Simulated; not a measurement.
**Nudged elastic band run: AlF$_{2}$H$_{5}$OSi**

The input (input.yaml):

```yaml
crystal:
  periodic: [false, false, false]
  atoms:
    - { symbol: Al, position_ang: [0.756192, -0.871173, -0.681125] }
    - { symbol: O, position_ang: [1.298613, -0.169333, -2.11925] }
    - { symbol: F, position_ang: [-0.282366, -2.166737, -0.674458] }
    - { symbol: F, position_ang: [1.620119, -0.594504, 0.717709] }
    - { symbol: H, position_ang: [-0.526005, 0.511985, -0.24441] }
    - { symbol: Si, position_ang: [-0.858377, 0.833701, 1.211199] }
    - { symbol: H, position_ang: [0.963264, -0.377494, -2.991565] }
    - { symbol: H, position_ang: [-0.915809, -0.42287, 1.994097] }
    - { symbol: H, position_ang: [0.152252, 1.804179, 1.6938] }
    - { symbol: H, position_ang: [-2.208081, 1.452345, 1.093901] }
basis:
  gaussian: { orbitals: def2-SVP }
hamiltonian:
  xc: pbe0
  dispersion: d4
neb:
  order_check: false
  images: 7
  f_tol: 0.05
  max_iterations: 60
  final_atoms:
    - { symbol: Al, position_ang: [0.50251992, -0.90543472, -0.04534564] }
    - { symbol: O, position_ang: [0.86633064, 0.16481088, -1.67119165] }
    - { symbol: F, position_ang: [-0.26311646, -2.04336397, -1.0262804] }
    - { symbol: F, position_ang: [2.03856987, -1.31786142, 0.46681149] }
    - { symbol: H, position_ang: [0.71398701, 1.11543857, -1.74855044] }
    - { symbol: Si, position_ang: [-0.83987878, 0.55057831, 1.37137788] }
    - { symbol: H, position_ang: [0.41669529, -0.28994732, -2.40090296] }
    - { symbol: H, position_ang: [-1.02843511, 0.02801033, 2.76153251] }
    - { symbol: H, position_ang: [-0.20274214, 1.90644627, 1.49901645] }
    - { symbol: H, position_ang: [-2.20412824, 0.79142205, 0.79343076] }
  initial_path:
    images:
      - { positions_ang: [[0.756192, -0.871173, -0.681125], [1.298613, -0.169333, -2.11925], [-0.282366, -2.166737, -0.674458], [1.620119, -0.594504, 0.717709], [-0.526005, 0.511985, -0.24441], [-0.858377, 0.833701, 1.211199], [0.963264, -0.377494, -2.991565], [-0.915809, -0.42287, 1.994097], [0.152252, 1.804179, 1.6938], [-2.208081, 1.452345, 1.093901]] }
      - { positions_ang: [[0.70569432, -0.98406995, -0.55621907], [1.1483733, -0.07957338, -2.02470277], [-0.28563574, -2.279172, -0.69537994], [1.69451361, -0.841634, 0.7171447], [-0.38198014, 0.4995992, -0.35157849], [-0.82420038, 0.81256437, 1.16145652], [0.91761842, -0.10238873, -2.87666035], [-0.87404402, -0.23800849, 2.09933601], [0.08803287, 1.87495721, 1.53900691], [-2.18857024, 1.33782477, 0.98749447]] }
      - { positions_ang: [[0.65519663, -1.09696689, -0.43131313], [0.99813361, 0.01018624, -1.93015554], [-0.28890548, -2.39160699, -0.71630187], [1.76890822, -1.088764, 0.71658041], [-0.23795527, 0.4872134, -0.45874697], [-0.79002376, 0.79142773, 1.11171404], [0.87197284, 0.17271654, -2.7617557], [-0.83227903, -0.05314699, 2.20457502], [0.02381373, 1.94573543, 1.38421381], [-2.16905948, 1.22330453, 0.88108794]] }
      - { positions_ang: [[0.60469895, -1.20986384, -0.3064072], [0.84789391, 0.09994586, -1.83560831], [-0.29217522, -2.50404199, -0.73722381], [1.84330283, -1.335894, 0.71601611], [-0.09393041, 0.4748276, -0.56591546], [-0.75584715, 0.7702911, 1.06197156], [0.82632727, 0.44782181, -2.64685105], [-0.79051405, 0.13171452, 2.30981403], [-0.0404054, 2.01651364, 1.22942072], [-2.14954873, 1.1087843, 0.77468141]] }
      - { positions_ang: [[0.55420126, -1.32276078, -0.18150126], [0.69765422, 0.18970548, -1.74106108], [-0.29544496, -2.61647699, -0.75814574], [1.91769744, -1.583024, 0.71545182], [0.05009445, 0.4624418, -0.67308394], [-0.72167053, 0.74915446, 1.01222908], [0.78068169, 0.72292708, -2.5319464], [-0.74874907, 0.31657603, 2.41505303], [-0.10462453, 2.08729185, 1.07462762], [-2.13003797, 0.99426406, 0.66827487]] }
      - { positions_ang: [[0.54128093, -1.21842927, -0.14746235], [0.73982333, 0.18348183, -1.72359372], [-0.28736284, -2.47319873, -0.82517941], [1.94791555, -1.51673336, 0.65329174], [0.21606759, 0.62569099, -0.94195057], [-0.75122259, 0.69951042, 1.10201628], [0.68968509, 0.46970848, -2.49918554], [-0.81867058, 0.2444346, 2.5016729], [-0.12915393, 2.04208046, 1.18072483], [-2.14856054, 0.94355356, 0.69956385]] }
      - { positions_ang: [[0.52836059, -1.11409775, -0.11342345], [0.78199243, 0.17725818, -1.70612637], [-0.27928071, -2.32992048, -0.89221307], [1.97813366, -1.45044271, 0.59113166], [0.38204073, 0.78894018, -1.21081719], [-0.78077465, 0.64986638, 1.19180348], [0.59868849, 0.21648988, -2.46642468], [-0.88859209, 0.17229318, 2.58829277], [-0.15368334, 1.99686906, 1.28682203], [-2.1670831, 0.89284306, 0.73085282]] }
      - { positions_ang: [[0.51544026, -1.00976623, -0.07938454], [0.82416154, 0.17103453, -1.68865901], [-0.27119859, -2.18664222, -0.95924674], [2.00835176, -1.38415206, 0.52897157], [0.54801387, 0.95218938, -1.47968381], [-0.81032672, 0.60022235, 1.28159068], [0.50769189, -0.03672872, -2.43366382], [-0.9585136, 0.10015176, 2.67491264], [-0.17821274, 1.95165767, 1.39291924], [-2.18560567, 0.84213256, 0.76214179]] }
      - { positions_ang: [[0.50251992, -0.90543472, -0.04534564], [0.86633064, 0.16481088, -1.67119165], [-0.26311646, -2.04336397, -1.0262804], [2.03856987, -1.31786142, 0.46681149], [0.71398701, 1.11543857, -1.74855044], [-0.83987878, 0.55057831, 1.37137788], [0.41669529, -0.28994732, -2.40090296], [-1.02843511, 0.02801033, 2.76153251], [-0.20274214, 1.90644627, 1.49901645], [-2.20412824, 0.79142205, 0.79343076]] }
```

Launched with:

```bash
$ dft run input.yaml --threads 2 --pin off --max-ram 3072MiB --backend cpu --events-out ev --progress --plain --runs-dir out
```

Output, in part (warnings, iteration lines, the closing report on the highest movable image, with atoms numbered from 0):

```
NEB end point (image 0): max|allowed force component| = 2.688e-2 eV/Å (the criterion of neb.relax_end_points is 1.000e-2)
NEB end point (image 8): max|allowed force component| = 2.352e-2 eV/Å (the criterion of neb.relax_end_points is 1.000e-2)
NEB iter   1: max|band force component| = 1.825e1 eV/Å  barrier→ = 2.4578 eV  barrier← = 2.3300 eV  Δτ_max = 0.2000 Å  (225 SCF iters)
NEB iter   2: max|band force component| = 2.968e0 eV/Å  barrier→ = 1.5046 eV  barrier← = 1.3768 eV  Δτ_max = 0.2000 Å  (198 SCF iters)
NEB iter   3: max|band force component| = 8.602e0 eV/Å  barrier→ = 1.8291 eV  barrier← = 1.7014 eV  Δτ_max = 0.1020 Å  (202 SCF iters)
NEB iter   4: max|band force component| = 1.865e0 eV/Å  barrier→ = 1.4986 eV  barrier← = 1.3708 eV  Δτ_max = 0.1757 Å  (189 SCF iters)
NEB iter   5: max|band force component| = 6.189e-1 eV/Å  barrier→ = 1.3904 eV  barrier← = 1.2626 eV  Δτ_max = 0.1991 Å  (189 SCF iters)
NEB iter   6: max|band force component| = 8.381e-1 eV/Å  barrier→ = 1.3642 eV  barrier← = 1.2365 eV  Δτ_max = 0.1011 Å  (189 SCF iters)
NEB iter   7: max|band force component| = 5.199e-1 eV/Å  barrier→ = 1.3393 eV  barrier← = 1.2115 eV  Δτ_max = 0.1012 Å  (192 SCF iters)
NEB iter   8: max|band force component| = 6.989e-1 eV/Å  barrier→ = 1.3072 eV  barrier← = 1.1794 eV  CI = image 4  Δτ_max = 0.1000 Å  (191 SCF iters)
NEB iter   9: max|band force component| = 2.548e-1 eV/Å  barrier→ = 1.3516 eV  barrier← = 1.2239 eV  CI = image 4  Δτ_max = 0.0792 Å  (192 SCF iters)
NEB iter  10: max|band force component| = 1.675e-1 eV/Å  barrier→ = 1.3391 eV  barrier← = 1.2113 eV  CI = image 4  Δτ_max = 0.0518 Å  (191 SCF iters)
NEB iter  11: max|band force component| = 1.484e-1 eV/Å  barrier→ = 1.3358 eV  barrier← = 1.2080 eV  CI = image 4  Δτ_max = 0.1600 Å  (194 SCF iters)
NEB iter  12: max|band force component| = 2.652e-1 eV/Å  barrier→ = 1.3331 eV  barrier← = 1.2054 eV  CI = image 4  Δτ_max = 0.0790 Å  (193 SCF iters)
NEB iter  13: max|band force component| = 1.983e-1 eV/Å  barrier→ = 1.3289 eV  barrier← = 1.2011 eV  CI = image 4  Δτ_max = 0.0800 Å  (189 SCF iters)
NEB iter  14: max|band force component| = 1.786e-1 eV/Å  barrier→ = 1.3232 eV  barrier← = 1.1954 eV  CI = image 4  Δτ_max = 0.0802 Å  (189 SCF iters)
NEB iter  15: max|band force component| = 1.950e-1 eV/Å  barrier→ = 1.3168 eV  barrier← = 1.1890 eV  CI = image 4  Δτ_max = 0.0652 Å  (193 SCF iters)
NEB iter  16: max|band force component| = 1.732e-1 eV/Å  barrier→ = 1.3094 eV  barrier← = 1.1817 eV  CI = image 4  Δτ_max = 0.0610 Å  (188 SCF iters)
NEB iter  17: max|band force component| = 1.575e-1 eV/Å  barrier→ = 1.3015 eV  barrier← = 1.1737 eV  CI = image 4  Δτ_max = 0.0532 Å  (186 SCF iters)
NEB iter  18: max|band force component| = 1.154e-1 eV/Å  barrier→ = 1.2949 eV  barrier← = 1.1672 eV  CI = image 4  Δτ_max = 0.0448 Å  (193 SCF iters)
NEB iter  19: max|band force component| = 7.705e-2 eV/Å  barrier→ = 1.2905 eV  barrier← = 1.1627 eV  CI = image 4  Δτ_max = 0.0449 Å  (188 SCF iters)
NEB iter  20: max|band force component| = 8.293e-2 eV/Å  barrier→ = 1.2881 eV  barrier← = 1.1603 eV  CI = image 4  Δτ_max = 0.0224 Å  (194 SCF iters)
NEB iter  21: max|band force component| = 3.961e-2 eV/Å  barrier→ = 1.2872 eV  barrier← = 1.1594 eV  CI = image 4  Δτ_max = 0.0385 Å  (347 SCF iters)
NEB iter  22: max|band force component| = 7.323e-2 eV/Å  barrier→ = 1.2872 eV  barrier← = 1.1594 eV  CI = image 4  Δτ_max = 0.0192 Å  (29 SCF iters)
NEB iter  23: max|band force component| = 5.701e-2 eV/Å  barrier→ = 1.2869 eV  barrier← = 1.1591 eV  CI = image 4  Δτ_max = 0.0156 Å  (185 SCF iters)
NEB iter  24: max|band force component| = 2.092e-2 eV/Å  barrier→ = 1.2867 eV  barrier← = 1.1590 eV  CI = image 4  Δτ_max = 0.0000 Å  (363 SCF iters)
Total energy: -22016.31360269 eV, -809.0846017054 hartree
Atom 0 at     0.675456    -1.018858    -0.251184 Å, force    -0.001126     0.002764    -0.002780 eV/Å
Atom 1 at     0.858255     0.138009    -1.632883 Å, force    -0.011908    -0.004691     0.006434 eV/Å
Atom 2 at    -0.337118    -2.281288    -0.620323 Å, force     0.002585     0.000080     0.002136 eV/Å
Atom 3 at     2.036835    -1.252465     0.662061 Å, force     0.001371    -0.001632     0.000361 eV/Å
Atom 4 at     0.107975     0.642199    -0.721236 Å, force     0.001893     0.000148    -0.001664 eV/Å
Atom 5 at    -0.733830     0.826430     0.956006 Å, force     0.000913     0.000675     0.002717 eV/Å
Atom 6 at     0.423536    -0.008929    -2.484532 Å, force     0.005730     0.002738    -0.003588 eV/Å
Atom 7 at    -0.863945    -0.231728     2.016210 Å, force     0.000556    -0.001260    -0.001635 eV/Å
Atom 8 at    -0.051918     2.006232     1.562003 Å, force     0.000037    -0.000036    -0.000056 eV/Å
Atom 9 at    -2.115444     1.180497     0.513775 Å, force    -0.000051     0.001213    -0.001925 eV/Å
Dipole moment:    -0.259211     0.396243    -0.471628 e Å
```

The forces met the threshold. The band force fell under the threshold earlier too, but the program's further tests of the path sent the band on. A vibrational analysis at the climbing image gives one clearly imaginary mode, 1239i cm⁻¹: a first-order saddle point. The orbitals stay closed-shell, which can raise the energy where a bond breaks towards radicals; this wasn't checked here.

Final band (atoms are numbered from 1 in the order of the input):

```tsv
image	path coordinate (Å)	energy (eV)	H5–Si6 (Å)	O2–H5 (Å)
0	0.00	0.00	1.53	2.70
1	0.61	0.01	1.52	2.64
2	1.22	0.06	1.52	2.44
3	1.83	0.38	1.55	1.95
4	2.44	1.29	1.89	1.28
5	3.00	0.67	2.38	1.00
6	3.55	0.27	2.83	0.97
7	4.11	0.13	3.33	0.97
8	4.66	0.13	3.53	0.97
```

Run time: 3.9 min on 2 threads of Intel(R) Xeon(R) 6975P-C (Granite Rapids), with other jobs on the host, peak memory 0.25 GiB.
